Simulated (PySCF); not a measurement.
C4H6ClF, SMILES C[C@]1(F)C[C@H]1Cl. Atoms are numbered in the order given.

```xyz
12

C      2.0767    -0.8393    -0.3900
C      0.6994    -0.5442     0.1325
F      0.7295    -0.1162     1.4308
C     -0.5135    -1.3424    -0.2523
C     -0.3528     0.0794    -0.7425
Cl    -1.3844     1.3572    -0.0927
H      2.0365    -1.1539    -1.4429
H      2.7119     0.0570    -0.3152
H      2.5414    -1.6476     0.1964
H     -1.2466    -1.4934     0.5439
H     -0.4219    -2.1598    -0.9736
H     -0.1108     0.2503    -1.7947
```

The structure is a stationary point at B3LYP-D3(BJ)/def2-SVP. The structure was generated by enumeration; whether it is a known compound was not checked.

Vertical ionisation energy (IE) and electron affinity (EA) in eV. Rows of orbital energies are one-electron estimates. Where ΔSCF, EOM or ADC give a negative EA the extra electron is unbound and the value depends on the basis.

| level | IE | EA |
|---|---|---|
| −ε(HOMO), −ε(LUMO), ωB97X/def2-TZVP (PySCF) | 10.17 | -2.84 |
| −ε(HOMO), −ε(LUMO), PBE/def2-TZVP (PySCF) | … | … |

Question: Fill in the missing entries. (The exact figures need the calculation; the answer reports its results.)

Answer: 
- −ε(HOMO), −ε(LUMO), PBE/def2-TZVP (PySCF), IE: 6.41
- −ε(HOMO), −ε(LUMO), PBE/def2-TZVP (PySCF), EA: 0.61
